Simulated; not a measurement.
Program: an electronic-structure code. Geometries: PBE0-D4/def2-TZVP. ΔE: electronic, gas phase. CCSD(T)/CBS adds triple-zeta CCSD(T) − MP2 to the extrapolated MP2 energy (def2 sets, frozen cores). This one scheme is used for every species. Functionals use def2-TZVPP. B3LYP here is the variant with VWN-RPA as its local correlation; programs differ in this. HSE06 is defined as in plane-wave codes. One conformer a species, not always the lowest.

`B[Si](F)(F)F` + `CS[Si](F)(F)F` → `F[Si](F)(F)S[Si](F)(F)F` + `BC`  (redistribution)

Problem. Is it downhill or uphill in electronic energy at CCSD(T)/CBS, and by how much? (An estimate is asked.)

Solution. Computed: Downhill: ΔE = -132.9 kJ/mol.

Problem. What do these levels give: LDA (SPW92), PBE0-D4, B3LYP-D4, r2SCANh-D4, HSE06-D4, PBE, BHLYP, HF/def2-SVP, CCSD/def2-TZVPP, MP2/def2-QZVPP, SCS-MP2/def2-QZVPP, MP2/CBS(def2)? (Best estimate.)

Solution. Computed: LDA (SPW92) -139.2, PBE0-D4 -135.4, B3LYP-D4 -133.5, r2SCANh-D4 -143.8, HSE06-D4 -135.4, PBE -127.3, BHLYP -130.0, HF/def2-SVP -120.3, CCSD/def2-TZVPP -130.4, MP2/def2-QZVPP -141.6, SCS-MP2/def2-QZVPP -133.8, MP2/CBS(def2) -141.8 kJ/mol.

Largest T1 diagnostic among the species: 0.012.

In def2-TZVPP, CCSD(T) changes the Hartree–Fock value by −4.7 kJ/mol (the triples alone add −1.3 kJ/mol) and MP2 changes it by −13.6 kJ/mol. From PBE to PBE0 (25 % exact exchange), in def2-TZVPP and without D4, ΔE moves by −3.9 kJ/mol.

Wall times of runs on species here (7 to 9 atoms): CCSD(T)/def2-SVP single point (4 runs), 0.81 to 10 s each on 2 to 4 threads, plus one NVIDIA H100 GPU for one of the runs; PBE0-D4/def2-TZVP vibrational analysis (4 runs), 38 s to 2.6 min each on 2 to 4 threads, plus one NVIDIA H100 GPU for one of the runs. The processor was Arm Neoverse V1 (where recorded). Some hosts and some GPUs were shared with other jobs. The program was a development build.
